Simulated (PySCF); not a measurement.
The gradient vanishes at this geometry of C2H4FSi (charge -1) (point group Cs).

```xyz
8

C      0.2075    -0.7168    -0.3368
Si     1.8943    -0.8719     0.1953
F      2.1213     0.5615     1.2002
C     -0.8373     0.3454    -0.0531
H     -0.1228    -1.5511    -0.9907
H     -0.5391     1.3575    -0.4159
H     -1.0354     0.4775     1.0365
H     -1.8194     0.1199    -0.5266
```
Charge -1, spin multiplicity 1.

### Question
Minimum or saddle, according to PBE-D3(BJ)/def2-SVPD, restricted, density fitting (PySCF)?

### Answer
First-order saddle, 185i cm⁻¹. Vibrational wavenumbers (cm⁻¹): 185i, 132, 248, 411, 556, 603, 708, 933, 969, 1080, 1245, 1300 (the lowest ones). The lowest imaginary mode moves mainly H7, H6, H8. Stepping along it and relaxing lowers the energy by 1.80 kcal/mol: the bonds are kept (that point against this one: another conformation, H–C–C–Si torsions 1/119/121° against 58/61/178°), and the point group is then Cs (minimum). Grid noise in these wavenumbers is a few cm⁻¹.
